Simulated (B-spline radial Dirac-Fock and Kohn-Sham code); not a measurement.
Radiative decay of the M5 hole in Hs³⁺

System: Hs³⁺ in the configuration [Rn] 5f14 6d4 7s1 (predicted ground configuration).

These are calculated numbers from a radial B-spline solver; the model is independent-particle radiative and Coulomb Auger rates from relativistic LDA hole-state orbitals, with Dirac-Fock energies.

| line | multipole | energy (eV) | width (meV) | share (%) |
| --- | --- | --- | --- | --- |
| Mζ1 (M5-N3) | E1 | 3777.7 | 11.2 | 2.38 |
| Mα2 (M5-N6) | E1 | 4716.8 | 19.4 | 4.09 |
| Mα1 (M5-N7) | E1 | 4745.0 | 380 | 80.3 |
| M5-O3 | E1 | 5183.8 | 2.92 | 0.619 |
| M5-O6 | E1 | 5536.3 | 2.85 | 0.602 |
| M5-O7 | E1 | 5540.7 | 56.0 | 11.8 |
| M5-P3 | E1 | 5541.3 | 0.535 | 0.113 |

The listed lines hold 100.0 % of the radiative rate. The radiative width is 0.473 eV in the length form and 0.474 eV in the velocity form; the two differ because the transition energies are not eigenvalue differences of the potential that gave the orbitals.
